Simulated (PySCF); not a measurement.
B(H)3(SMe2) cation (C2H9BS), SMILES B.S(C)C (of its parts, which are bonded in the computed structure), charge +1, multiplicity 2.

Coordinates come from a B3LYP-D3(BJ)/def2-SVP optimisation. The multiplicity is an assumed one; no other spin state was optimised. The isomer is the one that the SMILES or the coordinates give; other isomers of the formula were not compared.

All values below come from TDA-PBE/def2-SVPD in PySCF 2.14.0.

Vertical excitations. The molecule is in vacuum.

Task: Give excitation energies, oscillator strengths and character. (The exact figures need the calculation; the answer reports its results.)

Result: 
```csv
state,energy (eV),λ (nm),f,main pairs
root 1,2.78,445,0.031,β HOMO→LUMO 95 %
root 2,3.54,350,0.010,β HOMO−1→LUMO 97 %
root 3,4.39,282,0.007,β HOMO−2→LUMO 99 %
root 4,4.48,277,0.004,β HOMO−3→LUMO 99 %
root 5,5.10,243,0.001,β HOMO−4→LUMO 100 %
root 6,5.82,213,0.003,α HOMO→LUMO 93 %
root 7,5.92,209,0.003,β HOMO−5→LUMO 97 %
root 8,6.09,204,0.004,β HOMO−6→LUMO 96 %
root 9,6.31,197,0.002,"α HOMO→LUMO+1 5 %, β HOMO−7→LUMO 91 %"
root 10,6.49,191,0.052,"α HOMO→LUMO+1 85 %, β HOMO−7→LUMO 5 %"
```
Unrestricted roots are not spin-pure.
